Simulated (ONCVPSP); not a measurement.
Varying the ONCV potential for berkelium

Base potential:

ONCVPSP 4.0.1 input, shortened (lines: element, Z, core and valence counts, functional; n l f; lmax; l rc ep ncon nbas qcut; lloc lpopt rc5 dvloc0; l nproj debl; icmod fcfact rcfact), PBEsol, scalar-relativistic:

```
  Bk 97.00   13    5  -116133      upf
    1    0    2.00
    2    0    2.00
    2    1    6.00
    3    0    2.00
    3    1    6.00
    3    2   10.00
    4    0    2.00
    4    1    6.00
    4    2   10.00
    4    3   14.00
    5    0    2.00
    5    1    6.00
    5    2   10.00
    5    3    8.00
    6    0    2.00
    6    1    6.00
    6    2    1.00
    7    0    2.00
    3
    0    2.20    0.00    4    7    4.10
    1    2.05    0.00    4    7    5.50
    2    3.25    0.00    4    9    4.00
    3    1.40    0.00    4    9   14.50
    4    5    1.35    0.00
    0    2    2.20
    1    3    1.40
    2    2    1.50
    3    3    3.80
    3    5.50    1.30
```

All-electron outer shells of the reference configuration (PBEsol, scalar-relativistic, ld1.x):

| shell | level (eV) | outermost node (bohr) | outermost maximum (bohr) |
| --- | --- | --- | --- |
| 5d | -126.31 | 0.39 | 0.71 |
| 6s | -58.14 | 0.70 | 1.21 |
| 6p | -26.57 | 0.80 | 1.46 |
| 5f | -7.58 | 0.39 | 0.89 |
| 7s | -4.64 | 1.57 | 3.20 |
| 6d | -1.93 | 0.96 | 2.23 |

Cutoffs, loose and tight: the cutoffs (Ha) at which the residual kinetic energy of the hardest occupied pseudo-wave falls to 1 and 0.1 mHa per electron. They do not see the model core or the augmentation charge, which bear on the density cutoff. Test errors are all-electron minus pseudo excitation energies from the reference, over the configurations 5f9 6s2 6p6 6d0 7s2; 5f9 6s2 6p6 6d0 7s1; 5f9 6s2 6p6 6d0 7s0; 5f9 6s2 6p6 6d0 7s1.5. A dash means not determined; rows that change the core or the reference have their own tests.

A true bound ghost makes a file unfit for plane-wave use even where its test errors are small: the radial tests pick states by their node count and pass the ghost by.

```tsv
change	outcome	cutoff, loose	cutoff, tight	bound ghosts	GHOST(+) flags above zero	largest test error (meV)
base	generated	68 Ha	78 Ha	s	p, d	-80
s: qcut 2.7	generated	68 Ha	78 Ha	s	p, d	-79
d: debl 0.9	generated	68 Ha	78 Ha	s	p, d	-80
s: rc 2.02	generated	68 Ha	78 Ha	s	p, d	-84
core correction Teter function, fcfact 3, rcfact 1.15	generated	68 Ha	78 Ha	s	p, d	-75
core correction Teter function, fcfact 7.4, rcfact 1.3	generated	68 Ha	78 Ha	s	p, d	-82
```

**Question.** What comes out with this change to the base: reference 5f9 6s2 6p6 6d0.5 7s1.5?

**Answer.** outcome: generated; cutoff, loose: 68 Ha; cutoff, tight: 79 Ha; bound ghosts: s; GHOST(+) flags above zero: p; largest test error (meV): -43 over the solved tests; 1 of 4 tests not solved or not reliable.

**Question.** What comes out with this change to the base: p: rc 2.5?

**Answer.** outcome: generated; cutoff, loose: 68 Ha; cutoff, tight: 78 Ha; bound ghosts: s; GHOST(+) flags above zero: p, d; largest test error (meV): -63.

Timing: 8 timed runs behind this needed 6.4 to 8.3 s of wall time each (median 6.7 s), on one thread (processor not recorded).
